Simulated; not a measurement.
The thorium ion Th2+ inside a hard spherical wall (all orbitals vanish at R), configuration held at [Rn] 5f1 6d1 and not refilled when levels cross. Method: scalar-relativistic Kohn-Sham, LDA (Slater exchange, Perdew-Wang correlation), spin-polarised, spherical densities, finite nucleus; open shells are filled with parallel spins first (spin-orbit coupling, left out, can overturn this in heavy ions); Fermi nuclear charge, rms radius 5.7848 fm; computed with a radial shooting solver on a logarithmic mesh with Libxc functionals. Eigenvalues in eV for spin up, with the zero of energy where the potential of the charges vanishes at infinity; a dash marks a level that is unbound or too diffuse for the functional's potential to be trusted. A positive occupied level is held by the wall or, in an anion where self-interaction has pushed it up, behind a barrier. The pressure on the wall is -dE/dV.

\begin{tabular}{lrrrrrrrrr}
R (bohr) & E (hartree) & kinetic (hartree) & e(6s) & e(6p) & e(7s, empty) & e(6d) & e(5f) & e(7p, empty) & pressure (GPa) \\ \hline
free & -26419.4952 & 30751.040 & -56.517 & -34.514 & -14.824 & -14.293 & -14.256 & -10.075 & 0 \\
20 & -26419.4952 & 30751.040 & -56.517 & -34.514 & -14.824 & -14.293 & -14.256 & -10.075 & < 0.0001 \\
12 & -26419.4952 & 30751.040 & -56.517 & -34.514 & -14.824 & -14.293 & -14.256 & -10.072 & < 0.0001 \\
10 & -26419.4952 & 30751.040 & -56.515 & -34.513 & -14.821 & -14.292 & -14.254 & -10.041 & 0.000738 \\
8 & -26419.4947 & 30751.045 & -56.490 & -34.489 & -14.760 & -14.262 & -14.229 & -9.746 & 0.0280 \\
7 & -26419.4929 & 30751.060 & -56.422 & -34.428 & -14.563 & -14.170 & -14.159 & -9.129 & 0.165 \\
4 & -26419.2320 & 30752.690 & -53.545 & -31.592 & -2.562 & -8.620 & -10.807 & 10.897 & 70.8 \\
3.5 & -26418.8106 & 30755.097 & -50.844 & -28.497 & 9.128 & -3.057 & -7.522 & 27.046 & 259 \\
3 & -26417.5881 & 30761.377 & -45.119 & -21.306 & 33.608 & 8.900 & -0.771 & 58.366 & 1050 \\
2 & -26400.2669 & 30833.273 & 8.407 & 49.146 & 221.10 & 108.50 & 47.415 & 275.75 & 29000 \\
1.5 & -26341.3485 & 31040.459 & 160.01 & 234.28 & 608.61 & 329.37 & 145.92 & 699.39 & 249000 \\
\end{tabular}

Time and hardware: 11 timed runs behind this needed 0.31 to 0.37 s of wall time each (median 0.35 s), on one thread (processor not recorded).
